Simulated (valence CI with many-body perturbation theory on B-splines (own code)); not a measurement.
**Sg3+: electric-dipole lines**

Calculated by valence CI with perturbative core correlation (CI+MBPT): three valence electrons over a frozen Dirac-Fock core [Rn] 5f14, radial functions for each j: 7 s, 7 p, 8 d, 6 f, 4 g, 1 h, with the one-electron correlation potential Σ1, the two-electron term Σ2, the three-electron term Σ3, Breit, model QED; selected CI, second order for the rest (own B-spline code, finite nucleus).

No measured spectrum was set against this ion. As an estimate, terms of the open shell hold to 2 to 4 % of their energy, and close levels can change places; different configurations can be misplaced against each other by 1,000 to 8,000 cm⁻¹. The list stops below the first excitations out of the core.

Lines 101 to 150 of 600 in falling wavelength, among levels below 170239 cm⁻¹, chosen from the strongest by gf and those to the six lowest levels. Wavelengths and rates use the calculated energies, so an error of 2000 cm⁻¹ moves a line at 164.0 nm by 3.3 % and its rate by three times that or more. Electric multipoles are in the length gauge, E1 and E2 with the static RPA response of the core. Weak lines are less certain than strong ones. Lines between different terms over intervals too small for the method are left out, as are lines whose strength nearly cancels. Where a level lies close to another of its J and parity, the split of strength between their lines is uncertain. The highest levels of a list are the least certain.

Levels are named by their leading jj configuration (3d3/2^4 stands for four electrons in 3d with j = 3/2), which in mixed levels can hold well under half, so a name can repeat and another be missing. Letters in brackets count levels of one name in rising energy.

```csv
λ vac (nm),Upper,Lower,A (s⁻¹),log gf,Branch %
164.0,(6d3/2 7p1/2^2) J=3/2,(6d3/2 7s 7p1/2) J=3/2 [b],4.85e+08,-0.11,22.4
163.6,(6d5/2 7s 7p1/2) J=5/2,(6d3/2 6d5/2 7s) J=7/2 [b],6.63e+07,-0.80,4.7
163.4,(6d3/2 7s 7p1/2) J=1/2,(6d3/2^2 7s) J=1/2,3.53e+08,-0.55,24.3
163.1,(6d3/2^2 7d5/2) J=5/2,(6d3/2^2 7p3/2) J=7/2 [b],8.52e+07,-0.69,4.7
163.0,(6d3/2 7p1/2 7p3/2) J=5/2,(6d3/2 6d5/2 7p3/2) J=5/2 [a],6.17e+07,-0.83,2.6
162.9,(6d3/2 6d5/2 7d3/2) J=7/2,(6d3/2 6d5/2 7p3/2) J=9/2 [a],9.47e+07,-0.52,3.3
162.8,(6d5/2^2 7p1/2) J=9/2,(6d5/2^2 7s) J=9/2,1.48e+08,-0.23,12.8
162.7,(6d3/2 6d5/2 8s) J=5/2 [b],(6d3/2 7s 7p3/2) J=5/2,6.27e+07,-0.83,2.2
161.9,(6d3/2 7p1/2^2) J=3/2,(6d3/2 7s 7p1/2) J=1/2,2.19e+08,-0.46,10.2
161.5,(6d3/2 7p1/2 7p3/2) J=5/2,(6d3/2 6d5/2 7p3/2) J=7/2 [a],8.44e+07,-0.70,3.5
160.8,(7s 7p1/2^2) J=1/2,(7s^2 7p1/2) J=1/2,3.78e+08,-0.53,24.5
160.7,(6d3/2^2 7p3/2) J=7/2 [b],(6d5/2^2 7s) J=9/2,1.71e+08,-0.28,7.6
160.4,(6d3/2 6d5/2 7p1/2) J=5/2 [a],(6d3/2^2 6d5/2) J=3/2,1.94e+08,-0.35,28.7
159.9,(6d5/2 7p1/2^2) J=5/2,(6d3/2^2 7p3/2) J=7/2 [b],1.84e+08,-0.37,7.8
159.6,(6d3/2^2 7d5/2) J=5/2,(6d5/2^2 7p1/2) J=3/2,7.18e+07,-0.78,3.9
159.2,(6d3/2^2 7d5/2) J=9/2,(6d3/2^2 7p3/2) J=7/2 [b],3.74e+08,0.15,18.8
159.1,(6d3/2^2 7d5/2) J=1/2,(6d3/2^2 7p3/2) J=1/2,7.94e+08,-0.22,43.7
158.7,(6d3/2 7p1/2 7p3/2) J=5/2,(6d3/2 6d5/2 7p3/2) J=3/2 [a],7.73e+07,-0.76,3.2
158.6,(6d3/2^2 7d5/2) J=5/2,(6d3/2^2 7p3/2) J=5/2 [b],2.99e+08,-0.17,16.4
158.6,(6d3/2^2 7d5/2) J=3/2,(6d3/2^2 7p3/2) J=1/2,3.69e+08,-0.26,20.9
158.1,(6d3/2 6d5/2 7d3/2) J=9/2,(6d3/2 6d5/2 7p3/2) J=9/2 [a],1.28e+08,-0.32,4.7
158.0,(6d3/2 7p1/2^2) J=3/2,(6d3/2 6d5/2 7p1/2) J=3/2 [a],2.05e+08,-0.51,9.5
157.5,(6d5/2^2 7p1/2) J=9/2,(6d3/2 6d5/2^2) J=11/2,1.49e+08,-0.26,12.9
156.9,(6d5/2^2 7p1/2) J=3/2,(6d5/2^2 7s) J=5/2 [a],4.92e+08,-0.14,30.6
156.8,(6d3/2 6d5/2 7p1/2) J=5/2 [b],(6d3/2^2 6d5/2) J=3/2,6.92e+07,-0.82,8.3
156.6,(6d3/2 7p1/2 7p3/2) J=5/2,(6d3/2 7s 7p3/2) J=5/2,1.30e+08,-0.54,5.4
156.5,(6d5/2 7p1/2^2) J=5/2,(6d5/2^2 7p1/2) J=3/2,9.58e+07,-0.68,4.1
156.3,(6d3/2^2 7d5/2) J=7/2,(6d3/2^2 7p3/2) J=5/2 [b],6.00e+08,0.24,32.6
155.6,(6d3/2^2 7p1/2) J=3/2,(6d3/2^3) J=3/2,4.32e+08,-0.20,60.4
154.9,(6d3/2^2 7d5/2) J=7/2,(6d3/2^2 7p3/2) J=7/2 [a],1.31e+08,-0.43,7.1
154.6,(6d3/2 6d5/2 7p1/2) J=5/2 [a],(6d3/2^2 6d5/2) J=5/2,8.54e+07,-0.74,12.6
154.4,(6d3/2^2 7p3/2) J=5/2 [a],(6d3/2 6d5/2 7s) J=7/2 [b],1.05e+08,-0.65,5.6
154.1,(6d3/2^2 7d5/2) J=1/2,(6d3/2^2 7p3/2) J=3/2 [a],3.79e+08,-0.57,20.8
153.9,(6d3/2 6d5/2 7p1/2) J=7/2 [a],(6d3/2^2 6d5/2) J=5/2,2.14e+07,-1.22,2.7
153.7,(6d3/2^2 7d3/2) J=3/2 [c],(6d3/2 7s 7p3/2) J=5/2,1.12e+08,-0.80,3.3
153.7,(6d3/2 6d5/2 8s) J=7/2 [b],(6d3/2 7s 7p3/2) J=5/2,7.69e+07,-0.66,3.0
153.6,(6d3/2^2 7d5/2) J=3/2,(6d3/2^2 7p3/2) J=3/2 [a],4.66e+08,-0.18,26.4
153.5,(6d3/2^2 7d5/2) J=5/2,(6d3/2^2 7p3/2) J=3/2 [a],5.66e+08,0.08,31.1
153.5,(6d3/2^2 7d5/2) J=9/2,(6d3/2^2 7p3/2) J=7/2 [a],9.73e+08,0.54,49.0
153.3,(6d3/2 7s 7p1/2) J=3/2 [a],(6d3/2^2 7s) J=5/2,2.12e+07,-1.52,3.2
152.5,(6d3/2 6d5/2 7p3/2) J=3/2 [d],(6d5/2^3) J=3/2,1.50e+08,-0.68,4.7
152.4,(6d3/2^2 7d5/2) J=7/2,(6d3/2^2 7p3/2) J=5/2 [a],4.11e+08,0.06,22.3
152.3,(6d5/2 7s 7p1/2) J=5/2,(6d3/2 6d5/2 7s) J=5/2 [b],1.91e+08,-0.40,13.5
152.2,(6d5/2^2 7p1/2) J=5/2,(6d3/2 6d5/2^2) J=5/2 [c],1.58e+08,-0.48,9.7
152.2,(6d3/2 6d5/2 7p1/2) J=9/2,(6d3/2 6d5/2 7s) J=7/2 [a],8.21e+07,-0.54,8.5
151.7,(6d5/2 7p1/2^2) J=5/2,(6d3/2^2 7p3/2) J=5/2 [a],3.20e+08,-0.18,13.6
151.4,(6d3/2 6d5/2 8s) J=7/2 [a],(6d5/2^2 7p1/2) J=9/2,9.82e+07,-0.57,4.3
151.3,(6d3/2 6d5/2 7p1/2) J=5/2 [b],(6d3/2^2 6d5/2) J=5/2,2.30e+08,-0.33,27.4
151.3,(6d3/2^2 7p1/2) J=1/2,(6d3/2^2 7s) J=3/2,7.98e+07,-1.26,12.8
151.0,(6d3/2 6d5/2 7p1/2) J=3/2 [b],(6d3/2^2 7s) J=1/2,1.30e+08,-0.75,10.1
```

Problem. How does gf follow from A for the line at 159.2 nm?

Solution. gf = 1.4992 × (2J+1)_upper × A / σ², with σ = 62807 cm⁻¹ and 2J+1 = 10: gf = 1.42.

The run behind this took 2.6 min of wall time on one thread of Arm Neoverse V1. The host was shared with other jobs, which can slow a run.
